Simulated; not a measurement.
System: C₄, net charge 0, triplet state. 
Geometry from a B3LYP-D3(BJ)/def2-TZVP optimisation:
```xyz
4

C      0.0000     0.0000    -1.9483
C      0.0000     0.0000    -0.6434
C      0.0000     0.0000     0.6434
C      0.0000     0.0000     1.9483
```
Charge 0, spin multiplicity 3.

Property: atomisation energy (electronic, to ground-state atoms), in kcal/mol. Cores are frozen in MP2, double hybrids, RPA and coupled cluster. Open shells: UHF or UKS. Spin-orbit coupling is left out. No relativistic terms. CBS marks a two-point X^-3 extrapolation of the correlation energy; Hartree-Fock from the larger set. The bracket is a focal-point correction in the basis named.

```csv
level,program,atomisation energy (kcal/mol),minus last row
HF/STO-3G,unnamed code,245.6,-186.9
HF/aug-cc-pVTZ,unnamed code,292.8,-139.7
HSE06-D3(BJ)/def2-TZVPD,unnamed code + dftd3,457.2,24.7
MP2/aug-cc-pVDZ,unnamed code,406.1,-26.4
SCS-MP2/aug-cc-pVDZ,unnamed code,388.0,-44.5
CCSD/cc-pVTZ,unnamed code,402.3,-30.2
"RI-MP2/CBS(aug-cc-pVTZ,aug-cc-pVQZ)+[CCSD(T)-MP2]/aug-cc-pVTZ",unnamed code,432.5,0.0
```

The UHF reference is spin-contaminated (<S^2> 0.23 over the pure value in the largest basis).
